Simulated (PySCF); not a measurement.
Here is a job for PySCF on the radical CC(C)C[CH]O, with the C3–H11 bond stretched to 1.6 times its normal length.
```python
from pyscf import gto, scf, dft

mol = gto.Mole()
mol.atom = '''
    C    -1.53112005   -0.84184807    0.53171765
    C    -0.77637477    0.36124145   -0.02232468
    C    -1.65000808    1.14143926   -0.99932140
    C     0.53321426   -0.09179564   -0.72759050
    C     1.51663570   -0.72686845    0.17303242
    O     2.22954293    0.02002537    1.07703030
    H    -2.44368600   -0.52149599    1.02987492
    H    -1.79927344   -1.52438108   -0.27214906
    H    -0.91722941   -1.37864574    1.25049756
    H    -0.50636687    1.01840318    0.81271098
    H    -3.11167202    1.67231115   -0.21720623
    H    -1.92284596    0.51432020   -1.84558538
    H    -1.12702775    2.01808176   -1.37647640
    H     0.98135509    0.79523041   -1.19217634
    H     0.27052313   -0.79380444   -1.52080104
    H     1.47127232   -1.76472265    0.44381735
    H     2.16640097    0.95056605    0.83146358
'''
mol.basis = 'def2-sv(p)'
mol.spin = 1
mol.verbose = 4
mol.build()

mf = dft.UKS(mol)
mf.xc = 'tpss'
mf = mf.density_fit(auxbasis='def2-universal-jkfit')
mf.kernel()
```

Problem. What is the computed <S^2> (DF-TPSS/def2-SV(P) run with PySCF)?

Solution. 0.755

Problem. What is the computed Mulliken (on the basis functions themselves) charges in atom order (DF-TPSS/def2-SV(P))?

Solution. C1 -0.21, C2 -0.16, C3 -0.22, C4 -0.15, C5 -0.03, O6 -0.37, H7 0.10, H8 0.08, H9 0.10, H10 0.07, H11 -0.01, H12 0.11, H13 0.10, H14 0.08, H15 0.09, H16 0.10, H17 0.31

Problem. Estimate the number of basis functions that DF-TPSS/def2-SV(P) returns for this input.

Solution. 106

Problem. Estimate the total energy that DF-TPSS/def2-SV(P) returns for this input.

Solution. -272.052051 Ha

These values belong to the state on which the SCF converged, which isn't shown to be the lowest.
